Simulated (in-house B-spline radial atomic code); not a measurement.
Inner levels of tennessine as electrons are removed. A shift is the extra binding of the orbital against the neutral atom ([Rn] 5f14 6d10 7s2 7p5). Computed with a radial B-spline atomic code at the basis-set limit: non-relativistic Hartree-Fock, average of the configuration, point nuclei.

For ions that NIST doesn't list, the configuration is carried over from the isoelectronic series.

This level leaves out relativity, spin-orbit splitting included, which matters for heavy ions.

| ion | configuration | shift of 2p (eV) | shift of 4p (eV) | shift of 2s (eV) | radius of 2p (bohr) | radius of 4p (bohr) | radius of 2s (bohr) | Σ<r²> (bohr²) | change of density at nucleus (bohr⁻³) |
| --- | --- | --- | --- | --- | --- | --- | --- | --- | --- |
| Ts37+ | [Xe] 4f14 5d10 5f1 6s1 | 1161.18 | 1109.14 | 1161.85 | 0.045056 | 0.26211 | 0.053533 | 8.603 | 482.93 |
| Ts38+ | [Xe] 4f14 5d10 5f1 | 1200.14 | 1145.48 | 1200.48 | 0.045056 | 0.26205 | 0.053533 | 7.8398 | -91.84 |
| Ts39+ | [Xe] 4f14 5d10 | 1256.83 | 1197.95 | 1257.32 | 0.045056 | 0.26185 | 0.053533 | 7.487 | -46.6 |
| Ts40+ | [Xe] 4f14 5d9 | 1317.32 | 1251.5 | 1317.54 | 0.045055 | 0.26164 | 0.053532 | 7.1554 | 10.97 |
| Ts41+ | [Xe] 4f14 5d8 | 1378.51 | 1305.52 | 1378.45 | 0.045053 | 0.26143 | 0.05353 | 6.8302 | 69.67 |
| Ts42+ | [Xe] 4f14 5d7 | 1440.41 | 1360.03 | 1440.05 | 0.045052 | 0.26122 | 0.053529 | 6.5114 | 129.47 |
| Ts43+ | [Xe] 4f14 5d6 | 1503 | 1415.02 | 1502.33 | 0.04505 | 0.261 | 0.053527 | 6.1987 | 190.39 |
| Ts44+ | [Xe] 4f14 5d5 | 1566.29 | 1470.48 | 1565.31 | 0.045049 | 0.26078 | 0.053525 | 5.8919 | 252.41 |
| Ts45+ | [Xe] 4f14 5d4 | 1630.27 | 1526.42 | 1628.97 | 0.045047 | 0.26055 | 0.053524 | 5.5909 | 315.54 |
| Ts46+ | [Xe] 4f14 5d3 | 1694.95 | 1582.82 | 1693.31 | 0.045045 | 0.26031 | 0.053522 | 5.2955 | 379.8 |
| Ts47+ | [Xe] 4f14 5d2 | 1760.32 | 1639.69 | 1758.33 | 0.045044 | 0.26007 | 0.05352 | 5.0056 | 445.16 |
| Ts48+ | [Xe] 4f14 5d1 | 1826.38 | 1697.03 | 1824.04 | 0.045042 | 0.25983 | 0.053518 | 4.721 | 511.63 |
| Ts49+ | [Xe] 4f14 | 1893.13 | 1754.83 | 1890.42 | 0.04504 | 0.25958 | 0.053516 | 4.4416 | 579.22 |
| Ts50+ | [Kr] 4d10 4f14 5s2 5p5 | 1960.23 | 1812.62 | 1957.01 | 0.045038 | 0.25963 | 0.053514 | 4.1722 | 650.85 |
| Ts51+ | [Kr] 4d10 4f14 5s2 5p4 | 2027.91 | 1870.8 | 2024.15 | 0.045036 | 0.25941 | 0.053511 | 3.9068 | 723.49 |
| Ts52+ | [Kr] 4d10 4f14 5s2 5p3 | 2096.17 | 1929.36 | 2091.86 | 0.045034 | 0.25919 | 0.053509 | 3.6454 | 797.11 |
| Ts53+ | [Kr] 4d10 4f14 5s2 5p2 | 2164.99 | 1988.29 | 2160.13 | 0.045032 | 0.25897 | 0.053506 | 3.3879 | 871.72 |
| Ts54+ | [Kr] 4d10 4f14 5s2 5p1 | 2234.38 | 2047.59 | 2228.96 | 0.04503 | 0.25874 | 0.053504 | 3.1342 | 947.35 |
| Ts55+ | [Kr] 4d10 4f14 5s2 | 2304.34 | 2107.26 | 2298.34 | 0.045028 | 0.25851 | 0.053501 | 2.8841 | 1023.95 |
| Ts56+ | [Kr] 4d10 4f14 5s1 | 2374.08 | 2167.53 | 2367.04 | 0.045026 | 0.25827 | 0.0535 | 2.6398 | -609.36 |
| Ts57+ | [Kr] 4d10 4f14 | 2444.36 | 2228.16 | 2436.25 | 0.045025 | 0.25802 | 0.0535 | 2.3988 | -2275.15 |
| Ts58+ | [Kr] 4d10 4f13 | 2561.66 | 2319.09 | 2553.9 | 0.045025 | 0.25703 | 0.0535 | 2.3203 | -2166.21 |
| Ts59+ | [Kr] 4d10 4f12 | 2680.37 | 2410.76 | 2672.95 | 0.045026 | 0.25604 | 0.053501 | 2.2435 | -2055.1 |

Run times: 24 timed runs behind this needed 0.05 to 0.22 s of wall time each (median 0.11 s), on one thread (processor not recorded).
